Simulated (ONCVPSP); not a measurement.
**Logarithmic derivatives: protactinium, ONCV**

| Quantity | Value |
| --- | --- |
| Element | Pa |
| Generator | ONCVPSP 4.0.1 |
| Type | optimised norm-conserving Vanderbilt (ONCV) |
| Functional | PBEsol |
| Relativity | scalar-relativistic |
| Frozen core | [Xe] 4f14 5d10 |
| Valence charge | 13 |
| Reference configuration | 5f2 6s2 6p6 6d1 7s2 |
| Partial waves | 6s+7s: rc 2.90 bohr, ncon 5, nbas 8, qcut 5 1/bohr, 2 projectors; 6p: rc 2.05 bohr, ncon 4, nbas 8, qcut 4 1/bohr, 2 projectors, debl 0.6 Ha; 6d: rc 4.00 bohr, ncon 4, nbas 9, qcut 3.6 1/bohr, 1 projector; 5f: rc 1.45 bohr, ncon 3, nbas 7, qcut 6.7 1/bohr, 1 projector |
| Local potential | polynomial inside 1.05 bohr (lpopt 5, dvloc0 2 Ha) |
| Core correction | Teter function fitted to the true core (icmod 2), fcfact 0.6 |

In the p channel the program set the typed energies aside and used -0.824, 0.250 Ha.

The phase is arctan(r·R′/R) of the radial function R(r), unwrapped; energies in Ha, scanned from -3 to 5 Ha. A pole is an energy at which the radial function vanishes at the test radius. The pseudo phase is shifted by a multiple of π to meet the all-electron one at the reference energy, and phase errors are pseudo minus all-electron; the curves can meet again beyond the range given. Levels narrower than the energy grid can be missing from the lists of poles. Where the grid stepped over a known ghost or core level, its pole and its step of π were put in at the level’s energy.

Problem. For each channel, where are the poles, and over which energies does the pseudopotential scatter like the atom?

Solution.

```csv
channel,radius (bohr),reference energy (Ha),"poles, all-electron","poles, pseudo",unbroken range about the reference energy with phases within 0.05 rad,phase error 1 Ha above the reference energy (rad)
s,2.94,-0.15,"-1.64, 1.47","-1.64, 1.45, 4.01",below 2.4,-0.001
p,2.08,-0.82,0.42,"-2.88, 0.42",-2.9 to 3.1,+0.000
d,4.06,-0.09,"0.07, 1.50, 3.81","-1.27, 0.07, 1.53, 3.66",-1.3 to 0.5,+0.013
f,1.47,-0.09,1.72,1.86,below 3.0,+0.009
```

Note: ghosts flagged at negative energy: s at -273.7 eV, p at -78.5 eV, d at -34.5 eV; GHOST(+) flagged for f at 5.8 eV. A true bound ghost makes a file unfit for plane-wave use.

Phases in the d channel:

```json
{"E (Ha)": "-2.98", "all-electron": "1.457", "pseudo": "4.599"}
{"E (Ha)": "-2.54", "all-electron": "1.446", "pseudo": "4.588"}
{"E (Ha)": "-2.10", "all-electron": "1.432", "pseudo": "4.573"}
{"E (Ha)": "-1.66", "all-electron": "1.410", "pseudo": "4.552"}
{"E (Ha)": "-1.22", "all-electron": "1.376", "pseudo": "1.377"}
{"E (Ha)": "-0.78", "all-electron": "1.305", "pseudo": "1.305"}
{"E (Ha)": "-0.34", "all-electron": "0.970", "pseudo": "0.971"}
{"E (Ha)": "0.10", "all-electron": "-1.618", "pseudo": "-1.617"}
{"E (Ha)": "0.54", "all-electron": "-2.773", "pseudo": "-2.703"}
{"E (Ha)": "0.98", "all-electron": "-4.527", "pseudo": "-4.517"}
{"E (Ha)": "1.42", "all-electron": "-4.693", "pseudo": "-4.687"}
{"E (Ha)": "1.86", "all-electron": "-4.799", "pseudo": "-4.792"}
{"E (Ha)": "2.30", "all-electron": "-5.127", "pseudo": "-5.113"}
{"E (Ha)": "2.74", "all-electron": "-7.572", "pseudo": "-7.598"}
{"E (Ha)": "3.18", "all-electron": "-7.771", "pseudo": "-7.785"}
{"E (Ha)": "3.62", "all-electron": "-7.834", "pseudo": "-7.849"}
{"E (Ha)": "4.06", "all-electron": "-7.880", "pseudo": "-7.907"}
{"E (Ha)": "4.50", "all-electron": "-7.941", "pseudo": "-8.038"}
{"E (Ha)": "4.94", "all-electron": "-8.149", "pseudo": "-10.459"}
```

Timing: the ONCVPSP run behind this took 6.5 s (wall time) on one thread (processor not recorded).
